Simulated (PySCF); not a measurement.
Gas-phase reaction: 3 TaCl₃NH + NH₃ + 3 Cl = 3 TaCl₄NH₂ + N

Energies from PySCF, thermal terms from the rigid-rotor harmonic-oscillator model, ideal gas at 1 bar. † marks an energy on the PBE0/def2-TZVP geometry and frequencies; other levels use their own. Open shells (unrestricted): Cl (multiplicity 2, electronic degeneracy 6), N (multiplicity 4); the rest are closed-shell singlets. Spin-orbit splitting is ignored; it lowers the true energy and changes the entropy of Cl. B3LYP is the form with VWN-RPA correlation. Ta: scalar-relativistic def2 core potential, no spin-orbit coupling. TaCl₃NH, TaCl₄NH₂: computed as isolated molecules; such fragments, hydroxides, amides, oligomers or adducts are transient or little studied in the gas. The harmonic model lacks anharmonicity and excited electronic states, which grow with temperature; levels with a mode under 35 cm⁻¹ are left out. Soft modes under 120 cm⁻¹ make the harmonic entropy rough for TaCl₃NH, TaCl₄NH₂.

```json
[
 {"level": "B3LYP/def2-TZVP†", "ΔE electronic, kJ": "-418", "ΔH°(298 K), kJ": "-408", "ΔS°(298 K), J/K": "-413", "ΔG°(600 K), kJ": "-163"},
 {"level": "HF/def2-TZVP†", "ΔE electronic, kJ": "-485", "ΔH°(298 K), kJ": "-475", "ΔS°(298 K), J/K": "-413", "ΔG°(600 K), kJ": "-229"},
 {"level": "M06-2X/def2-TZVP†", "ΔE electronic, kJ": "-509", "ΔH°(298 K), kJ": "-500", "ΔS°(298 K), J/K": "-413", "ΔG°(600 K), kJ": "-254"},
 {"level": "PBE/def2-SVP", "ΔE electronic, kJ": "-501", "ΔH°(298 K), kJ": "-493", "ΔS°(298 K), J/K": "-408", "ΔG°(600 K), kJ": "-250"},
 {"level": "PBE0/def2-SVP†", "ΔE electronic, kJ": "-513", "ΔH°(298 K), kJ": "-503", "ΔS°(298 K), J/K": "-413", "ΔG°(600 K), kJ": "-258"},
 {"level": "r2SCAN/def2-TZVP†", "ΔE electronic, kJ": "-548", "ΔH°(298 K), kJ": "-538", "ΔS°(298 K), J/K": "-413", "ΔG°(600 K), kJ": "-293"},
 {"level": "ωB97M-V/def2-TZVP†", "ΔE electronic, kJ": "-517", "ΔH°(298 K), kJ": "-507", "ΔS°(298 K), J/K": "-413", "ΔG°(600 K), kJ": "-261"},
 {"level": "ωB97X-V/def2-TZVP†", "ΔE electronic, kJ": "-498", "ΔH°(298 K), kJ": "-488", "ΔS°(298 K), J/K": "-413", "ΔG°(600 K), kJ": "-243"}
]
```
ΔH° is lowest at r2SCAN/def2-TZVP† and highest at B3LYP/def2-TZVP†. No reference value is set beside these.
